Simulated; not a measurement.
Neutral radon, [Rn]. Calculated with a radial shooting solver on a logarithmic mesh with Libxc functionals: non-relativistic Kohn-Sham, r2SCAN, spin-polarised, spherical densities, point nucleus; meta-GGA in the generalised Kohn-Sham scheme. Every spin shell is full or empty, so the densities are truly spherical. Functionals are evaluated on that one density, not self-consistently. Rank these exchange functionals by their error against the exact value of the orbitals, and give that value: LDA, B88, PBEsol, RPBE, PW91, B86b, G96, APBE, revTPSS, SCAN, Tao-Mo, TASK.

Answer. Exact: -387.410 hartree. From best to worst, with 100 (|E| - |E exact|)/|E exact| (equal figures are ties): PW91 -0.01, B88 +0.01, SCAN +0.01, B86b -0.06, APBE +0.18, RPBE -0.28, G96 +0.42, Tao-Mo -0.88, revTPSS -0.94, PBEsol -1.80, TASK -1.80, LDA -3.73.

Run time: the run behind this took 0.34 s (wall time) on one thread (processor not recorded).
